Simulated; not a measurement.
Consider the isomerisation: `C[SiH]1[SiH2]CS1` → `C=C[SiH2]S[SiH3]`.

Calculated with an electronic-structure code (gas phase, PBE0-D4/def2-TZVP geometries, no zero-point term in ΔE). CCSD(T)/CBS is the MP2 limit (def2-TZVPP, def2-QZVPP) plus CCSD(T) − MP2 in def2-TZVPP, frozen cores. DFT in def2-TZVPP. Each species was taken in one conformer, which may not be the lowest.

Problem. Is it downhill or uphill in electronic energy at CCSD(T)/CBS, and by how much? (Estimate.)

Solution. Computed: Nearly level: ΔE = +2.3 kJ/mol.

Problem. What do these levels give: PBE0-D4, B2PLYP, HF/def2-TZVPP, CCSD/def2-TZVPP, CCSD(T)/def2-TZVPP, MP2/def2-QZVPP? (An estimate is asked.)

Solution. Computed: PBE0-D4 25.9, B2PLYP -2.6, HF/def2-TZVPP -32.8, CCSD/def2-TZVPP -2.3, CCSD(T)/def2-TZVPP 0.2, MP2/def2-QZVPP 5.6 kJ/mol.

Largest T1 diagnostic among the species: 0.012.

In def2-TZVPP, CCSD(T) changes the Hartree–Fock value by +33.0 kJ/mol (the triples alone add +2.5 kJ/mol) and MP2 changes it by +37.5 kJ/mol.

Wall-clock times of runs on species here (13 atoms): PBE0-D4/def2-TZVPP single point (2 runs), 4.1 to 5.5 s each; CCSD(T)/def2-TZVPP single point (2 runs), 3.5 to 5 min each. They ran on 4 threads of Arm Neoverse V2 or Intel Xeon 6975P-C. The hosts were shared with other jobs. The program was a development build.
